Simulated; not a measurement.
U2+, 90 electrons, occupied as [Rn] 5f4.

Calculated with a radial shooting solver on a logarithmic mesh with Libxc functionals: Dirac Kohn-Sham, PBE, spin-unpolarised, spherical densities, point nucleus; open shells fill j = l - 1/2 first.

Energy parts (eV):
part                       energy
total                  -764157.97
kinetic                 937883.71
electron-nucleus      -1973238.04
Hartree                 284220.41
exchange-correlation    -13024.06

Orbitals (lengths in bohr, moments of r in powers of bohr; <r^-3> diverges for s and p1/2):
orbital  occ.  eigenvalue (eV)  <r^-3>       <r^4>
1s1/2       2        -115843.9       -   1.953e-07
2s1/2       2        -21640.42       -  0.00002653
2p1/2       2        -20861.33       -  0.00001520
2p3/2       4        -17031.41   35330  0.00002872
3s1/2       2        -5468.095       -   0.0009441
3p1/2       2        -5115.339       -   0.0008018
3p3/2       4        -4232.835    8762    0.001275
3d3/2       4        -3676.843    1559   0.0008072
3d5/2       6        -3497.914    1200   0.0009217
4s1/2       2        -1399.176       -     0.01918
4p1/2       2        -1240.487       -     0.01957
4p3/2       4        -1010.447    2310     0.02984
4d3/2       4        -758.4891   385.4     0.03137
4d5/2       6        -716.2112   288.6     0.03525
4f5/2       6        -385.1538   71.13     0.03779
4f7/2       8        -374.1433   66.58     0.04000
5s1/2       2        -316.9443       -      0.3494
5p1/2       2        -255.5188       -      0.4219
5p3/2       4        -201.2765   542.2      0.6513
5d3/2       4        -111.7652   74.25       1.130
5d5/2       6        -103.7699   54.77       1.290
5f5/2       4         -13.4370   5.271       20.61
5f7/2       0         -12.6748   4.738       24.31
6s1/2       2         -57.6204       -       8.845
6p1/2       2         -40.2748       -       14.67
6p3/2       4         -31.7756   81.24       25.21

The highest occupied level is 5f5/2 at -13.437 eV. The density falls to 0.001 e/bohr^3 at r = 3.85 bohr.

Run time: the run behind this took 0.29 s on one thread (processor not recorded).
